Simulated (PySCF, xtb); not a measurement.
In(F)2(OH)(OH2) (F2H3InO2), SMILES O.[OH][In]([F])[F] (of its parts, which are bonded in the computed structure), neutral, multiplicity 1. Other conformers were not sampled.

Harmonic wavenumbers (cm⁻¹) from GFN2-xTB (xtb) at its own minimum, in rising order: 54, 89, 97, 114, 152, 190, 230, 272, 319, 362, 440, 475, 551, 770, 1429, 3460, 3496, 3644.

What does B3LYP-D3(BJ)/def2-SVP in PySCF give at its own minimum? (An estimate is asked for; the answer gives what the named calculation found.)

68, 106, 109, 122, 187, 210, 306, 355, 546, 561, 596, 626, 758, 843, 1600, 3584, 3819, 3820. Paired by order, the mean absolute difference is 115 cm⁻¹ and the zero-point energies are 23.1 and 26.0 kcal/mol.
